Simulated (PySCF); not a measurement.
A mixed set of molecules. Method: PySCF 2.14.0, density-fitted response routines, TDDFT PBE0/def2-SVPD, vertical, gas phase, core orbitals frozen in the response. Geometries: GFN2-xTB; one conformer of each isolated species. Triplets are in the Tamm–Dancoff approximation.

Question: Rank by computed HOMO–LUMO gap, lowest first.
A. `C=CCC1CSC1`
B. `C(C(C)(CCl)C)#N`
C. `NC[C@H]1CC=C1Cl`
D. `CCC1=CC=CC1`
E. `C#C[Si@@H]([SiH3])[SiH2][SiH3]`
F. `CC(=S)C=C(C)C`
G. `CO[C@]12C=C[C@]3(F)[C@H]1[C@@H]32`
H. `O=CC1=CCC(F)=CC1`

Answer: F (3.71 eV), H (5.44 eV), D (5.64 eV), A (6.27 eV), G (6.52 eV), C (6.70 eV), E (7.09 eV), B (8.77 eV).

```csv
SMILES,gap (eV),f (S1),LUMO (eV),first f ≥ 0.01 (nm),T1 (eV),HOMO (eV),S1 mainly
CC(=S)C=C(C)C,3.71,0.000,-2.19,280,1.73,-5.90,H→L (99%)
O=CC1=CCC(F)=CC1,5.44,0.000,-1.85,281,3.24,-7.29,H-1→L (97%)
CCC1=CC=CC1,5.64,0.131,-0.40,252,2.99,-6.05,H→L (98%)
C=CCC1CSC1,6.27,0.000,0.01,210,4.14,-6.26,H→L (67%)
CO[C@]12C=C[C@]3(F)[C@H]1[C@@H]32,6.52,0.052,-0.29,221,3.58,-6.80,H→L (96%)
NC[C@H]1CC=C1Cl,6.70,0.021,-0.07,217,4.11,-6.77,H→L (91%)
C#C[Si@@H]([SiH3])[SiH2][SiH3],7.09,0.007,-0.66,205,4.88,-7.75,H→L (45%)
CC(C)(C#N)CCl,8.77,0.002,-0.17,170,6.37,-8.94,H→L (96%)
```

H and L stand for HOMO and LUMO.

- `CC(=S)C=C(C)C`: Löwdin shares by element: HOMO sulfur 72%, carbon 19% or more; LUMO carbon 52% or more, sulfur 30% (atoms not listed hold the other 18%).
- `O=CC1=CCC(F)=CC1`: Löwdin shares by element: HOMO carbon 63% or more, fluorine 9% (atoms not listed hold the other 28%); LUMO carbon 62% or more, oxygen 23% (atoms not listed hold the other 15%).
- `CCC1=CC=CC1`: Löwdin shares by element: HOMO carbon 81% or more (atoms not listed hold the other 19%); LUMO carbon 69% or more (atoms not listed hold the other 31%).
- `C=CCC1CSC1`: Löwdin shares by element: HOMO sulfur 70%, carbon 20% or more; LUMO carbon 38% or more, sulfur 35% (atoms not listed hold the other 27%).
- `CO[C@]12C=C[C@]3(F)[C@H]1[C@@H]32`: Löwdin shares by element: HOMO carbon 76% or more (atoms not listed hold the other 24%); LUMO carbon 73% or more (atoms not listed hold the other 27%).
- `NC[C@H]1CC=C1Cl`: Löwdin shares by element: HOMO nitrogen 47%, carbon 27% or more (atoms not listed hold the other 26%); LUMO carbon 62% or more, chlorine 12%, hydrogen 7% or more (atoms not listed hold the other 20%).
- `C#C[Si@@H]([SiH3])[SiH2][SiH3]`: Löwdin shares by element: HOMO carbon 44%, silicon 31% or more (atoms not listed hold the other 25%); LUMO silicon 65% (atoms not listed hold the other 35%).
- `CC(C)(C#N)CCl`: Löwdin shares by element: HOMO (one of a set within 0.03 eV) chlorine 74%, carbon 12% or more; LUMO chlorine 39%, carbon 28% or more, nitrogen 15% (atoms not listed hold the other 17%).

Run times: 8 timed runs behind this (TDDFT PBE0/def2-SVPD; inputs of 15 to 17 atoms) needed 24 to 85 s of wall time each (median 35 s), on one thread of various Arm Neoverse and Intel Xeon processors (where recorded). Some hosts were shared, so the times are rough.
